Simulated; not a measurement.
The numbers below are computed, except where a source is named.
He+, configuration 1s1. Code: a radial shooting solver on a logarithmic mesh with Libxc functionals. Model: non-relativistic Kohn-Sham, Wu-Cohen GGA, spin-polarised, spherical densities, point nucleus; open shells are filled with parallel spins first.

Radial electron density D(r) = 4 pi r^2 rho(r):

| r (bohr) | D(r) (e/bohr) |
|---|---|
| 0.04943 | 0.06452 |
| 0.05755 | 0.08461 |
| 0.067 | 0.1104 |
| 0.07799 | 0.1430 |
| 0.0908 | 0.1840 |
| 0.1057 | 0.2347 |
| 0.1231 | 0.2964 |
| 0.1433 | 0.3701 |
| 0.1668 | 0.4558 |
| 0.1942 | 0.5526 |
| 0.226 | 0.6580 |
| 0.2631 | 0.7671 |
| 0.3063 | 0.8726 |
| 0.3566 | 0.9649 |
| 0.4151 | 1.033 |
| 0.4833 | 1.064 |
| 0.5626 | 1.049 |
| 0.655 | 0.9831 |
| 0.7625 | 0.8690 |
| 0.8877 | 0.7175 |
| 1.033 | 0.5475 |
| 1.203 | 0.3811 |
| 1.401 | 0.2389 |
| 1.63 | 0.1332 |
| 1.898 | 0.06506 |
| 2.21 | 0.02711 |
| 2.572 | 0.009359 |
| 2.995 | 0.002594 |

D(r) has 1 maximum, at r = 0.499 bohr.

Time and hardware: the calculation behind this took 5.5 s (wall time) on one thread (processor not recorded).
